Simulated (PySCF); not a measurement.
## C₆ coefficients of unlike pairs at revPBE

Calculated with PySCF 2.14 from the dipole response of each species, C₆(A,B) = (3/π) ∫ α_A(iu) α_B(iu) du, in atomic units, from isotropic polarisabilities. For ions this is the dispersion term alone; charge-induced terms of lower order in 1/R come first.

```tsv
species	configuration	basis	relativity	α (bohr³)	C₆ (like pair)
Al⁺	[Ne] 3s2 (1S)	aug-cc-pV(Q+d)Z (7s6p5d3f2g)	none	24.85	127.3
Sc²⁺	[Ar] 3d1 (2D)	aug-cc-pwCVTZ (10s9p7d4f3g)	none	5.121	15.02
V²⁺	[Ar] 3d3 (4F)	def2-QZVPPD (11s6p5d3f2g)	none	4.789	14.40
Rn³⁺	[Xe] 4f14 5d10 6s2 6p3 (4S)	aug-cc-pVQZ-PP with one added diffuse shell each of s, p, d, f, g type with ECP60MDF (8s8p6d4f3g)	core potential	11.09	78.63
```

(1) Estimate C₆ for Sc²⁺ with Al⁺.

No spin-orbit coupling is included, so Rn³⁺, close to jj coupling, stand for model states.

The other pairs:

| pair | C₆ |
| --- | --- |
| V²⁺, Al⁺ | 36.06 |
| Rn³⁺, Sc²⁺ | 34.26 |
| Rn³⁺, Al⁺ | 86.15 |
| Rn³⁺, V²⁺ | 33.53 |
| V²⁺, Sc²⁺ | 14.70 |

Results:

(1) The integral gives 37.23. The combination rule 2 C_A C_B / (C_A α_B/α_A + C_B α_A/α_B) gives 38.58 and the geometric mean 43.73.
